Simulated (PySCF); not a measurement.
# 17O chemical shifts

No solvent model, one averaged value for each set of equivalent atoms, one conformer, non-relativistic. σ from GIAO-PBE0/pcSseg-1; GFN2-xTB geometry; PySCF 2.14.0 with density-fitted response routines.

Shieldings were converted by a linear fit to measured shifts: 17O: δ = 266.70 − 0.911σ (rms 10.7 ppm, 155 shifts, 12.2 ppm with the 3 outliers that the fit left out vs liquid water, solution or neat liquid). A few per cent of atoms miss by over 2 rms, more outside the fitted compound classes.

**Question.** Give the 17O shifts of `CCC[C@@H]([SiH3])C(=C=O)C=O`, `CO[C@@]1(C(=O)Cl)C[C@@]1(C)F`, `CC(=O)[C@@H]1C[C@H](C=O)C[SiH2]1`, `N#CCC[Si@H](N)O[SiH3]`, `N#C[C@@H]1COC[C@H]1Cl`.

**Answer.** 
```tsv
compound	environment	δ (ppm)
[CH3:1][CH2:2][CH2:3][C@@H:4]([SiH3:5])[C:6](=[C:7]=[O:8])[CH:9]=[O:10]	O10: aldehyde oxygen	548.4
[CH3:1][CH2:2][CH2:3][C@@H:4]([SiH3:5])[C:6](=[C:7]=[O:8])[CH:9]=[O:10]	O8: carbonyl oxygen	348.5
[CH3:1][O:2][C@@:3]1([C:4](=[O:5])[Cl:6])[CH2:7][C@@:8]1([CH3:9])[F:10]	O5: carbonyl oxygen	478.9
[CH3:1][O:2][C@@:3]1([C:4](=[O:5])[Cl:6])[CH2:7][C@@:8]1([CH3:9])[F:10]	O2: ether oxygen	-3.6
[CH3:1][C:2](=[O:3])[C@@H:4]1[CH2:5][C@H:6]([CH:7]=[O:8])[CH2:9][SiH2:10]1	O3: ketone oxygen	550.8
[CH3:1][C:2](=[O:3])[C@@H:4]1[CH2:5][C@H:6]([CH:7]=[O:8])[CH2:9][SiH2:10]1	O8: aldehyde oxygen	540.6
N#CCC[Si@H](N)O[SiH3]	oxygen bonded to 2 Si	-18.6
N#C[C@@H]1COC[C@H]1Cl	ether oxygen	32.8
```

Time and hardware: 5 timed runs behind this (PBE0/pcSseg-1 NMR shielding; inputs of 14 to 22 atoms) took 29 s to 1.8 min of wall time each (median 41 s), on one thread of various Arm Neoverse and Intel Xeon processors. The hosts were shared with other jobs, which can slow a run.
